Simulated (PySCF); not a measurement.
Intended: C₄H₁₀Ga, charge +1, singlet, at a GFN2-xTB geometry (such geometries of metal compounds can be far from the true shape), HF/3-21G run with PySCF.

Input for PySCF:
```python
from pyscf import gto, scf

mol = gto.M(
    atom='''
Ga   -0.061658    0.011760    0.136912
C     1.669096   -0.907510    0.976690
C     1.780746   -2.366401    0.565612
H     1.560439   -0.792323    2.061290
H     2.519395   -0.313570    0.622404
H     1.871940   -2.479102   -0.516185
H     0.929891   -2.953796    0.914620
H     2.679642   -2.788140    1.016819
C    -1.793986    0.945192   -0.683412
C    -1.455378    2.290662   -1.304090
H    -2.495245    1.042340    0.153361
H    -2.190648    0.238964   -1.421731
H    -0.744547    2.192486   -2.126532
H    -1.053814    2.988830   -0.567766
H    -2.368528    2.728093   -1.709349
''',
    basis='3-21g',
    charge=2,
    spin=0,
    verbose=4,
)

mf = scf.RHF(mol)
mf.kernel()
mf.analyze()
```

It wrote (shortened):

```
Traceback (most recent call last):
  File "input.py", line 3, in <module>
  File "site-packages/pyscf/gto/mole.py", line 119, in M
  File "site-packages/pyscf/gto/mole.py", line 2604, in build
  File "site-packages/pyscf/gto/mole.py", line 2392, in nelec
RuntimeError: Electron number 63 and spin 0 are not consistent
Note mol.spin = 2S = Nalpha - Nbeta, not 2S+1
```

**Question.** Find the mistake and give the fix.

**Answer.** The charge was typed as 2. The program stops before any SCF cycle: `RuntimeError: Electron number 63 and spin 0 are not consistent`. Mend: charge=1.
```diff
     basis='3-21g',
-    charge=2,
+    charge=1,
     spin=0,
```
The mended run converges to -2070.03114 Eh.
